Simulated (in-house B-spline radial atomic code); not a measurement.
Inner levels of protactinium as electrons are removed. A shift is the extra binding of the orbital against the neutral atom ([Rn] 5f5/2(2) 6d3/2(1) 7s2). The density at the nucleus is averaged over the nuclear charge. Computed with a radial B-spline atomic code at the basis-set limit: Dirac-Hartree-Fock, jj configuration that fills j = l - 1/2 first, finite nuclei.

A number in brackets counts the electrons of a j subshell.

| ion | configuration | shift of 2p1/2 (eV) | shift of 3s1/2 (eV) | shift of 2p3/2 (eV) | radius of 2p1/2 (bohr) | radius of 3s1/2 (bohr) | radius of 2p3/2 (bohr) | Σ<r²> (bohr²) | change of density at nucleus (bohr⁻³) |
| --- | --- | --- | --- | --- | --- | --- | --- | --- | --- |
| Pa58+ | [Ar] 3d10 4s2 4p1/2(2) 4p3/2(1) | 3369.4 | 3191.81 | 3353.24 | 0.04658 | 0.14696 | 0.056589 | 0.94449 | 9508.33 |
| Pa59+ | [Ar] 3d10 4s2 4p1/2(2) | 3478.24 | 3285.4 | 3458.74 | 0.046569 | 0.14686 | 0.056578 | 0.83054 | 10819.5 |
| Pa60+ | [Ar] 3d10 4s2 4p1/2(1) | 3593.23 | 3385.9 | 3574.21 | 0.046563 | 0.1467 | 0.056559 | 0.73353 | 8901.9 |
| Pa61+ | [Ar] 3d10 4s2 | 3709.22 | 3487.12 | 3690.69 | 0.046556 | 0.14655 | 0.056539 | 0.63813 | 6930.47 |
| Pa62+ | [Ar] 3d10 4s1 | 3824.23 | 3584.18 | 3803.6 | 0.046545 | 0.14656 | 0.056524 | 0.54129 | -21086.3 |
| Pa63+ | [Ar] 3d10 | 3940.12 | 3681.83 | 3917.36 | 0.046533 | 0.14646 | 0.056508 | 0.44583 | -49635.2 |
| Pa64+ | [Ar] 3d3/2(4) 3d5/2(5) | ? | ? | ? | ? | ? | ? | ? | ? |
| Pa65+ | [Ar] 3d3/2(4) 3d5/2(4) | ? | ? | ? | ? | ? | ? | ? | ? |
| Pa66+ | [Ar] 3d3/2(4) 3d5/2(3) | ? | ? | ? | ? | ? | ? | ? | ? |
| Pa67+ | [Ar] 3d3/2(4) 3d5/2(2) | 4796 | 4319.6 | 4742.36 | 0.046456 | 0.14439 | 0.056302 | 0.34529 | -40789.1 |
| Pa68+ | [Ar] 3d3/2(4) 3d5/2(1) | 5015.55 | 4482.08 | 4953.67 | 0.046436 | 0.14387 | 0.056248 | 0.3216 | -38488.7 |
| Pa69+ | [Ar] 3d3/2(4) | 5237.33 | 4645.76 | 5166.99 | 0.046414 | 0.14336 | 0.056193 | 0.29845 | -36152.8 |
| Pa70+ | [Ar] 3d3/2(3) | 5462.75 | 4813.28 | 5394.9 | 0.046369 | 0.14282 | 0.056142 | 0.27699 | -33541.6 |
| Pa71+ | [Ar] 3d3/2(2) | 5690.39 | 4982.05 | 5625.07 | 0.046323 | 0.14229 | 0.05609 | 0.25602 | -30889.5 |
| Pa72+ | [Ar] 3d3/2(1) | 5920.22 | 5152.07 | 5857.49 | 0.046276 | 0.14175 | 0.056037 | 0.23555 | -28196.2 |
| Pa73+ | [Ne] 3s2 3p6 | 6152.26 | 5323.34 | 6092.15 | 0.046228 | 0.14122 | 0.055983 | 0.21554 | -25461.8 |
| Pa74+ | [Ne] 3s2 3p1/2(2) 3p3/2(3) | 6372.37 | 5472.92 | 6299.84 | 0.046186 | 0.14081 | 0.055978 | 0.18934 | -22446.8 |

Task: Fill in the row of Pa64+.

Result: shift of 2p1/2 (eV): 4150.74; shift of 3s1/2 (eV): 3839.44; shift of 2p3/2 (eV): 4120.56; radius of 2p1/2 (bohr): 0.046515; radius of 3s1/2 (bohr): 0.14594; radius of 2p3/2 (bohr): 0.056458; Σ<r²> (bohr²): 0.41979; change of density at nucleus (bohr⁻³): -47476.8.

Task: Fill in the row of Pa65+.

Result: shift of 2p1/2 (eV): 4363.59; shift of 3s1/2 (eV): 3998.28; shift of 2p3/2 (eV): 4325.81; radius of 2p1/2 (bohr): 0.046496; radius of 3s1/2 (bohr): 0.14542; radius of 2p3/2 (bohr): 0.056407; Σ<r²> (bohr²): 0.39437; change of density at nucleus (bohr⁻³): -45283.

Task: Fill in the row of Pa66+.

Result: shift of 2p1/2 (eV): 4578.68; shift of 3s1/2 (eV): 4158.33; shift of 2p3/2 (eV): 4533.07; radius of 2p1/2 (bohr): 0.046477; radius of 3s1/2 (bohr): 0.1449; radius of 2p3/2 (bohr): 0.056355; Σ<r²> (bohr²): 0.36954; change of density at nucleus (bohr⁻³): -43053.7.

Cost: 18 timed runs behind this took 0.15 to 1.9 s of wall time each (median 0.34 s), on one thread (processor not recorded).
